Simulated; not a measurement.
Valence configurations of Es II (all share [Rn]). All-electron calculation, Dirac Kohn-Sham, PBE, spin-unpolarised, spherical densities, finite nucleus; open shells fill j = l - 1/2 first; Fermi nuclear charge, rms radius 5.85 fm (estimated from 0.836 A^(1/3) + 0.57 fm). Program: a radial shooting solver on a logarithmic mesh with Libxc functionals. Energies are relative to 5f11 7s1; eigenvalues in eV.

valence           E (eV)  e(5f5/2)  e(5f7/2)  e(6d3/2)  e(7p1/2)  e(7s1/2)
5f11 7s1           0.000   -11.973   -10.194         -         -    -9.445
5f11 7p1           3.513   -13.127   -11.345         -    -6.588         -
5f9 7s1 7p2       18.924   -25.929   -23.935         -    -8.850   -13.422
5f11 6d1           2.808   -10.846    -9.072    -6.037         -         -
5f9.5 7s0.5 7p2   14.274   -22.819   -20.877         -    -8.434   -12.769
5f10 6d1 7p1       8.625   -17.206   -15.326    -8.827    -7.026         -
5f10.5 7s1 7p0.5   2.724   -15.302   -13.469         -    -6.761   -10.507
5f10 7s1 7p1       6.737   -18.755   -16.869         -    -7.501   -11.523
5f12               0.995    -7.169    -5.495         -         -         -
5f9.5 7s1 7p1.5   12.115   -22.303   -20.362         -    -8.194   -12.492

NIST lists [Rn] 5f11 7s1 as the ground configuration; this level of theory agrees among the configurations tried. The energies are those of spherical spin-averaged densities, not of single terms.

Time and hardware: 10 timed runs behind this took 0.25 to 0.29 s of wall time each (median 0.28 s), on one thread (processor not recorded).
